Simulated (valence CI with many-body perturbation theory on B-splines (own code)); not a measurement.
**E1 transitions of Rn IV**

Method: valence CI with perturbative core correlation (CI+MBPT): five valence electrons over a frozen Dirac-Fock core [Xe] 4f14 5d10, radial functions for each j: 11 s, 11 p, 10 d, 8 f, 5 g, 2 h, with the one-electron correlation potential Σ1 (screened to all orders), the two-electron term Σ2, the three-electron term Σ3, Breit, model QED; selected single and double excitations, second order for the rest, scaled by the run's own slope (own B-spline code, finite nucleus).

No measured spectrum was set against this ion. As an estimate, levels hold to about 250 cm⁻¹ or 0.2 % of their energy and the worst to 1 %, as in measured heavy ions of charge 2 to 7; those with d or f electrons hold less well. Among the levels kept, up to 2600 cm⁻¹ of a level comes from second order outside the variational space, and about a tenth of that is noise between levels of different J, which matters for small intervals.

Lines 351 to 400 of 597 in falling wavelength, among levels below 262462 cm⁻¹, chosen from the strongest by gf and those to the six lowest levels. Wavelengths and rates use the calculated energies, so an error of 300 cm⁻¹ moves a line at 203.5 nm by 0.61 % and its rate by three times that or more. Electric multipoles are in the length gauge, E1 and E2 with the static RPA response of the core. Weak lines are less certain than strong ones. Lines between different terms over intervals too small for the method are left out, as are lines whose strength nearly cancels. Where a level lies close to another of its J and parity, the split of strength between their lines is uncertain. The highest levels of a list are the least certain.

Levels are named by their leading jj configuration (3d3/2^4 stands for four electrons in 3d with j = 3/2), which in mixed levels can hold well under half, so a name can repeat and another be missing. Letters in brackets count levels of one name in rising energy.

```csv
λ vac (nm),Upper,Lower,A (s⁻¹),S (a.u.) with core polarisation,S without
203.5,(6s^2 6p1/2 6p3/2 7d3/2) J=3/2 [a],(6s^2 6p1/2 6p3/2 7p1/2) J=3/2 [a],2.52e+08,4.19e+00,4.29e+00
203.0,(6s^2 6p1/2^2 7d5/2) J=5/2,(5f7/2 6s^2 6p1/2^2) J=7/2,9.17e+07,2.27e+00,2.10e+00
202.9,(6s^2 6p1/2 6p3/2 7d3/2) J=1/2 [b],(6s^2 6p1/2 6p3/2 7p1/2) J=3/2 [c],5.48e+08,4.52e+00,4.52e+00
202.8,(6s^2 6p1/2 6p3/2 8s) J=1/2,(6s^2 6p1/2 6p3/2 7p1/2) J=1/2,2.48e+08,2.04e+00,2.05e+00
202.0,(6s^2 6p1/2 6p3/2 7d3/2) J=5/2 [b],(6s^2 6p1/2 6p3/2 7p1/2) J=3/2 [b],8.13e+07,1.98e+00,2.04e+00
201.6,(6s^2 6p1/2 6p3/2 7p3/2) J=5/2 [b],(6s^2 6p1/2 6p3/2 6d5/2) J=5/2 [a],1.54e+08,3.74e+00,3.79e+00
201.2,(6s^2 6p1/2 6p3/2 7d3/2) J=5/2 [a],(6s^2 6p1/2 6p3/2 7p1/2) J=3/2 [a],6.31e+08,1.52e+01,1.55e+01
200.6,(6s^2 6p1/2 6p3/2 7d3/2) J=3/2 [a],(5f5/2 6s^2 6p1/2 6p3/2) J=3/2,8.85e+07,1.41e+00,1.39e+00
199.3,(6s^2 6p1/2 6p3/2 7d3/2) J=3/2 [b],(6s^2 6p1/2 6p3/2 7p1/2) J=3/2 [b],3.50e+08,5.47e+00,5.46e+00
198.7,(6s^2 6p1/2^2 7d3/2) J=3/2,(6s^2 6p1/2^2 7p1/2) J=1/2,6.74e+08,1.04e+01,1.07e+01
198.4,(6s^2 6p1/2 6p3/2 7d3/2) J=5/2 [a],(5f5/2 6s^2 6p1/2 6p3/2) J=3/2,6.55e+07,1.51e+00,1.55e+00
197.9,(6s^2 6p1/2 6p3/2 7d3/2) J=7/2,(6s^2 6p1/2 6p3/2 7p1/2) J=5/2,7.92e+08,2.42e+01,2.47e+01
197.5,(6s^2 6p1/2 6p3/2 7d3/2) J=1/2 [a],(6s^2 6p1/2 6p3/2 7p1/2) J=3/2 [a],2.06e+08,1.56e+00,1.56e+00
196.4,(6s^2 6p3/2^2 6d3/2) J=3/2 [a],(6s^2 6p1/2^2 7p1/2) J=1/2,2.80e+08,4.18e+00,4.26e+00
196.3,(6s^2 6p1/2 6p3/2 7d3/2) J=3/2 [a],(6s^2 6p1/2 6p3/2 7p1/2) J=1/2,4.92e+08,7.34e+00,7.48e+00
194.9,(6s^2 6p1/2^2 8d5/2) J=5/2,(6s^2 6p1/2 6p3/2 7p1/2) J=3/2 [a],8.49e+07,1.86e+00,1.90e+00
192.6,(6s^2 6p1/2 6p3/2 7d3/2) J=5/2 [b],(6s^2 6p1/2 6p3/2 7p1/2) J=5/2,3.97e+08,8.41e+00,8.56e+00
192.4,(6s^2 6p1/2 6p3/2 7d5/2) J=5/2 [a],(6s^2 6p1/2 6p3/2 7p1/2) J=3/2 [a],8.85e+07,1.87e+00,1.89e+00
192.1,(6s^2 6p1/2^2 8d3/2) J=3/2,(6s^2 6p1/2 6p3/2 7p1/2) J=1/2,1.05e+08,1.47e+00,1.50e+00
191.3,(6s^2 6p1/2 6p3/2 7p3/2) J=3/2 [b],(6s^2 6p1/2 6p3/2 6d5/2) J=3/2 [a],1.32e+08,1.82e+00,1.85e+00
190.7,(6s^2 6p1/2 6p3/2 7d3/2) J=1/2 [a],(6s^2 6p1/2 6p3/2 7p1/2) J=1/2,5.55e+08,3.80e+00,3.88e+00
190.2,(6s^2 6p1/2 6p3/2 7d3/2) J=3/2 [b],(6s^2 6p1/2 6p3/2 7p1/2) J=5/2,2.18e+08,2.97e+00,3.03e+00
190.0,(6s^2 6p1/2 6p3/2 7d5/2) J=9/2,(5f7/2 6s^2 6p1/2 6p3/2) J=11/2,9.09e+07,3.08e+00,2.83e+00
187.0,(6s^2 6p1/2 6p3/2 7d5/2) J=5/2 [a],(5f7/2 6s^2 6p1/2 6p3/2) J=7/2 [a],6.60e+07,1.28e+00,1.19e+00
186.3,(6s^2 6p1/2 6p3/2 7d5/2) J=7/2 [a],(5f7/2 6s^2 6p1/2 6p3/2) J=9/2 [a],9.25e+07,2.36e+00,2.16e+00
185.0,(6s^2 6p1/2 6p3/2 7d5/2) J=7/2 [b],(6s^2 6p1/2 6p3/2 7p1/2) J=5/2,8.52e+07,2.13e+00,2.16e+00
183.7,(6s^2 6p1/2 6p3/2 7d3/2) J=7/2,(5f5/2 6s^2 6p1/2 6p3/2) J=9/2,7.84e+07,1.92e+00,1.76e+00
183.0,(6s^2 6p1/2 6p3/2 6f5/2) J=9/2 [b],(6s^2 6p3/2^2 6d3/2) J=7/2,4.11e+07,1.24e+00,1.23e+00
180.7,(6s^2 6p1/2 6p3/2 7p3/2) J=5/2 [b],(6s^2 6p1/2 6p3/2 6d3/2) J=3/2 [a],6.78e+07,1.19e+00,1.21e+00
177.2,(5f7/2 6s^2 6p1/2 6p3/2) J=7/2 [a],(6s^2 6p1/2^2 6d5/2) J=5/2 [b],6.33e+07,1.39e+00,1.61e+00
134.9,(5g9/2 6s^2 6p1/2^2) J=9/2,(5f7/2 6s^2 6p1/2^2) J=7/2,1.05e+09,1.27e+01,1.31e+01
131.4,(6s^2 6p1/2 6p3/2 7p1/2) J=5/2,(6s^2 6p1/2^2 6d3/2) J=3/2,1.48e+07,9.97e-02,9.60e-02
131.3,(6s^2 6p1/2 6p3/2 6f7/2) J=7/2 [b],(6s 6p1/2 6p3/2^3) J=5/2,2.62e+08,2.35e+00,2.35e+00
129.2,(5g7/2 6s^2 6p1/2^2) J=7/2,(5f5/2 6s^2 6p1/2^2) J=5/2,1.04e+09,8.84e+00,9.14e+00
126.1,(6s^2 6p1/2 6p3/2 6f7/2) J=5/2 [b],(6s^2 6p1/2 6p3/2 6d5/2) J=3/2 [b],3.77e+08,2.24e+00,2.33e+00
125.7,(6s^2 6p1/2 6p3/2 6f7/2) J=7/2 [a],(6s^2 6p1/2 6p3/2 6d5/2) J=5/2 [b],1.39e+08,1.09e+00,1.11e+00
125.2,(6s^2 6p1/2 6p3/2 6f7/2) J=5/2 [c],(6s^2 6p1/2 6p3/2 6d5/2) J=3/2 [b],1.78e+08,1.03e+00,9.84e-01
124.9,(6s^2 6p1/2 6p3/2 6f5/2) J=7/2 [a],(6s^2 6p1/2 6p3/2 6d5/2) J=5/2 [b],4.02e+08,3.10e+00,3.05e+00
124.4,(6s^2 6p1/2 6p3/2 6f5/2) J=5/2 [a],(6s^2 6p1/2 6p3/2 6d3/2) J=3/2 [b],1.68e+08,9.60e-01,9.80e-01
123.6,(6s^2 6p1/2 6p3/2 6f7/2) J=5/2 [a],(6s 6p1/2 6p3/2^3) J=3/2 [a],2.52e+08,1.41e+00,1.42e+00
123.2,(6s^2 6p1/2 6p3/2 6f7/2) J=9/2,(6s^2 6p1/2 6p3/2 6d5/2) J=7/2 [b],9.74e+07,8.98e-01,9.16e-01
118.0,(6s^2 6p1/2 6p3/2 6f5/2) J=7/2 [b],(6s^2 6p1/2 6p3/2 6d5/2) J=5/2 [b],2.78e+08,1.81e+00,1.74e+00
117.7,(6s^2 6p1/2 6p3/2 6f7/2) J=3/2,(6s^2 6p1/2 6p3/2 6d5/2) J=1/2,2.44e+08,7.87e-01,7.92e-01
117.0,(6s^2 6p1/2 6p3/2 6f7/2) J=7/2 [b],(6s^2 6p1/2 6p3/2 6d5/2) J=5/2 [b],2.07e+08,1.31e+00,1.27e+00
116.2,(6s^2 6p1/2^2 6h9/2) J=9/2,(6s^2 6p1/2 6p3/2 6d5/2) J=7/2 [b],2.11e+08,1.64e+00,1.62e+00
116.2,(6s^2 6p1/2 6p3/2 6f7/2) J=7/2 [a],(6s^2 6p1/2 6p3/2 7s) J=5/2 [b],2.11e+08,1.31e+00,1.32e+00
116.1,(6s^2 6p1/2^2 6f7/2) J=7/2,(6s^2 6p1/2^2 6d5/2) J=5/2 [b],6.34e+08,3.91e+00,3.91e+00
115.7,(6s^2 6p1/2 6p3/2 6f5/2) J=5/2 [b],(6s^2 6p1/2 6p3/2 6d3/2) J=3/2 [b],3.71e+08,1.70e+00,1.71e+00
115.5,(6s^2 6p1/2 6p3/2 6f7/2) J=7/2 [b],(6s^2 6p1/2 6p3/2 6d5/2) J=7/2 [b],2.47e+08,1.50e+00,1.48e+00
114.9,(6s^2 6p1/2 6p3/2 6f5/2) J=9/2 [b],(6s^2 6p1/2 6p3/2 6d5/2) J=7/2 [b],9.57e+08,7.16e+00,7.07e+00
```

The run behind this took 11 min of wall time on one thread of Intel Xeon at 2.3 GHz. The host was shared with other jobs.
